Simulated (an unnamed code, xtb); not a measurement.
**Relative energy of two isomers of BrFH2NOSi**

We compare a, `[NH][Si@@](O)(F)Br`, a doublet, with b, `N[Si@]([O])(F)Br`, a doublet. Both are isolated molecules in the gas phase, relaxed with PBE0-D3(BJ)/def2-SVP; the shapes shown needn't be the lowest conformers.

a (Å):

```xyz
7

Br    0.2213    1.7800    1.1908
F    -0.8487   -0.2152   -0.9140
N     1.7785   -0.6824   -0.0549
O     1.1388    1.2714   -1.8426
Si    0.5734    0.4602   -0.5450
H     0.5693    1.9299   -2.2513
H     1.3978   -1.4393    0.5269
```

b (Å):

```xyz
7

Br   -2.5434    0.5599    2.1253
F    -0.6566    1.8016    0.0099
N    -0.7952   -0.8757   -0.1962
O    -2.8044    0.5565   -1.0686
Si   -1.6722    0.5588    0.1135
H    -0.1194   -0.9050   -0.9538
H    -1.1945   -1.7863    0.0047
```

Q: Estimate which is lower in electronic energy at CCSD(T)/def2-SVP + ΔMP2/def2-TZVPP, and by roughly how much.

A: The CCSD(T)/def2-SVP + ΔMP2/def2-TZVPP calculation puts structure a lower, by 0.305 eV.

How the difference moves with the method:

```json
{"level": "PBE0-D3(BJ)/def2-SVP", "geometry": "PBE0-D3(BJ)/def2-SVP", "E(b) − E(a) (eV)": "+0.133", "departure from the last row (eV)": "−0.173", "job, with rough time for the two": "optimisation, 2.4 min"}
{"level": "HF/def2-SVP", "geometry": "PBE0-D3(BJ)/def2-SVP", "E(b) − E(a) (eV)": "+0.159", "departure from the last row (eV)": "−0.146", "job, with rough time for the two": "part of the CCSD(T) run"}
{"level": "MP2/def2-SVP", "geometry": "PBE0-D3(BJ)/def2-SVP", "E(b) − E(a) (eV)": "+0.407", "departure from the last row (eV)": "+0.102", "job, with rough time for the two": "part of the CCSD(T) run"}
{"level": "CCSD(T)/def2-SVP", "geometry": "PBE0-D3(BJ)/def2-SVP", "E(b) − E(a) (eV)": "+0.250", "departure from the last row (eV)": "−0.056", "job, with rough time for the two": "single point"}
{"level": "CCSD(T)/def2-SVP + ΔMP2/def2-TZVPP", "geometry": "PBE0-D3(BJ)/def2-SVP", "E(b) − E(a) (eV)": "+0.305", "departure from the last row (eV)": "", "job, with rough time for the two": "single point, 2.7 min"}
```

As drawn, b has 1 N–H in place of 1 O–H.

None of the levels shown reverses the order. The largest departure from CCSD(T)/def2-SVP + ΔMP2/def2-TZVPP is that of PBE0-D3(BJ)/def2-SVP, 0.173 eV. Levels run at GFN2-xTB geometries aren't shown. The last row adds to CCSD(T) the change of the MP2 difference between the two basis sets, here +0.056 eV.

With harmonic frequencies from PBE0-D3(BJ)/def2-SVP (ideal gas, rigid rotor, one conformer each, 298.15 K, 1 atm): on the last row, ΔE + ΔZPE = +0.341, ΔH = +0.341, ΔG = +0.326 eV.

Open shells are spin-unrestricted. The correlated steps freeze 17 core orbitals; the filled d shell of Br is correlated, in a basis made for valence electrons. Run with the unnamed code; the last row on 2 threads of Arm Neoverse V2 on a shared host.

Run times: 12 timed runs behind this (inputs of 7 atoms), on 2 threads of Arm Neoverse V2. The machines were shared, so the times are rough. The unnamed code was a development build.
